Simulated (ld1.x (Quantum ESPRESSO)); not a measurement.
**BLYP ultrasoft dataset for Pa, fully relativistic all-electron reference.**

ld1.x (Quantum ESPRESSO) 7.5 input, shortened:

```
&input
   title='Pa', zed=91., rel=2, dft='BLYP', iswitch=3,
   config='[Rn] 5f2 6d1 7s1 7p0', rel_dist='average'
 /
 &inputp
   pseudotype=3, tm=.true., lloc=-1, rcloc=1.20,
   nlcc=.false.
 /
8
6S  1  0   2.00   0.00  2.05  2.40  0.0
7S  2  0   1.00   0.00  2.05  2.40  0.0
6P  2  1   6.00   0.00  2.35  2.55  0.0
7P  3  1   0.00   0.00  2.35  2.55  0.0
6D  3  2   1.00   0.00  2.30  2.95  0.0
6D  3  2   0.00   0.50  2.30  2.95  0.0
5F  4  3   2.00   0.00  1.30  1.45  0.0
5F  4  3   0.00   4.15  1.30  1.45  0.0
 &test
   configts(1)='5f2 6s2 6p6 6d1 7s1 7p0'
 /
```

Open shells are filled in proportion to 2j + 1 (rel_dist='average').

All-electron outer shells of the reference configuration (BLYP, scalar-relativistic, ld1.x):

| shell | level (eV) | outermost node (bohr) | outermost maximum (bohr) |
| --- | --- | --- | --- |
| 5p | -202.59 | 0.41 | 0.71 |
| 5d | -98.79 | 0.43 | 0.82 |
| 6s | -51.48 | 0.80 | 1.39 |
| 6p | -28.15 | 0.91 | 1.65 |
| 7s | -9.10 | 1.79 | 3.41 |
| 5f | -8.05 | 0.45 | 1.11 |
| 6d | -7.70 | 1.10 | 2.43 |
| 7p | -5.27 | 2.24 | 4.55 |

(1) Does the generator finish with these settings?

Results:

(1) No. ld1.x (Quantum ESPRESSO) 7.5 stopped with "chargeps: negative rho": the pseudo-density turned negative during the self-consistent test, most likely because a state had been found with a wrong node count and its wave set to zero before. Before that it printed "Warning: n=1, l=0 expected 0 nodes, found 1".

Time and hardware: the calculation behind this lasted 1.6 s of wall time on one thread (processor not recorded).
